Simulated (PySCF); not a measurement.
Unknown compound

The spectra below were simulated for a compound C$_{4}$H$_{5}$F$_{2}$N.

¹H NMR (400 MHz, computed): δ 11.97 (br s, 1H), 2.59 (m, 2H), 2.52 (m, 2H).

¹³C{¹H} NMR (computed): δ 182.1 (C), 129.3 (C), 33.1 (CH2), 31.4 (CH2).

Gas phase, a single conformation, relativity neglected, fast rotation and ring inversion assumed for equivalent nuclei. Coordinates at the GFN2-xTB level; NMR shieldings at PBE0/pcSseg-1/GIAO; PySCF 2.14.

Scale: TMS for ¹H (31.72 ppm) and ¹³C (186.93 ppm) (reference shieldings calculated alike).

Question: What is the structure?

Answer: 
- The formula gives 2 degrees of unsaturation (1 ring in the answer).
- 4 carbon signals for 4 carbons: no two carbons are equivalent.
- Carbon types of the structure: 2 × C, 2 × CH2, leaving 1 H on heteroatoms.
- δC 182.1: C=N carbon.
- δC 129.3: fully substituted sp3 carbon bonded to 2 F; 2 electronegative neighbours deshield it.
- δC 33.1, 31.4: sp3 CH2 in a ring; aliphatic region, no heteroatom directly attached.
- δH 11.97: hydrogen on an imine nitrogen; exchangeable, gas-phase position.
- δH 2.59, 2.52: hydrogen on an sp3 CH2 in a ring.

The compound is `InChI=1S/C4H5F2N/c5-4(6)2-1-3(4)7/h7H,1-2H2/b7-3+`.

The shifts were computed for this structure.

The OH or NH signal is concentration- and solvent-dependent in practice; the value given is the gas-phase one. Splittings by ¹⁹F in the carbon and heteronuclear signals aren't shown, as no couplings were computed. Shifts are as computed. Against solution values, carbons near 30 ppm lie about +3 ppm off and those near 130 ppm about +5 ppm. Of 1211 compounds with measured shifts, 218 miss one by over three times the rms of a fit or turn the order of signals round; such compounds aren't used in these exercises. Multiplicities follow the n + 1 count of equivalent neighbours, as no J values were calculated; m marks all less simple cases, F and P coupling included.

Time and hardware: the PBE0/pcSseg-1 NMR shielding run behind this (12 atoms in its input) took 18 s on one thread of Arm Neoverse V1, with a peak memory of 0.7 GiB. The host was shared with other jobs.
